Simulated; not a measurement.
Ideal-gas functions of C₂H₅ClGe (`C=[C](Cl)[GeH3]`) at 400 K and 1 bar, from a frequency run at PBE0-D4/def2-TZVP.

Molar mass 137.13 g/mol, point group Cs (symmetry number 1), electronic degeneracy 1, moments of inertia 78.975, 259.11, 331.749 u Å². Harmonic wavenumbers (cm⁻¹, unscaled): 118, 172, 298, 319, 503, 584, 616, 727, 782, 826, 870, 884, 943, 1112, 1411, 1674, 2161, 2172, 2174, 3155, 3245.

Use S(trans) = R[1.5 ln M + 2.5 ln T − 1.1517]; rotational temperatures θ = 24.2544 K / I; S(rot) = R[ln(√π/σ · √(T³/θAθBθC)) + 1.5]; for each mode x = 1.438777 ν̃/T, S = R[x/(eˣ − 1) − ln(1 − e⁻ˣ)] and H = RT x/(eˣ − 1); 1 cm⁻¹ = 0.0119627 kJ/mol; R = 8.31446 J/(mol·K).

Q: By hand: the entropy, in J/(mol·K).

A: Translation 176.3. Rotation: θ = 0.3071, 0.0936, 0.0731 K, giving 117.6. Vibration, mode by mode: 15.50, 12.44, 8.12, 7.61, 4.43, 3.52, 3.22, 2.35, 2.01, 1.77, 1.56, 1.50, 1.27, 0.77, 0.32, 0.14, 0.03, 0.03, 0.03, 0.00, 0.00, in all 66.6. Electronic 0.0. Sum 360.5 J/(mol·K).

Q: By hand: H − E and G − E in kJ/mol, counted from the electronic energy.

A: Zero-point energy ½ × 24746 × 0.0119627 = 148.0; thermal vibration 15.3; translation, rotation and pV give 4 RT = 13.3. H − E = 176.6 kJ/mol, and G − E = 176.6 − 400 × 360.5/1000 = 32.4 kJ/mol.

Vibration gives 18 % of the entropy, 15.5 J/(mol·K) of it from the mode under 150 cm⁻¹: soft modes count most, and the harmonic formula is weakest for them.

Wall times of runs on this molecule (9 atoms): PBE0-D4/def2-TZVP relaxation, 17 s; PBE0-D4/def2-TZVP vibrational analysis, 95 s. They ran on 4 threads of Intel Xeon at 2.6 GHz. The hosts were shared with other jobs. The program was a development build.
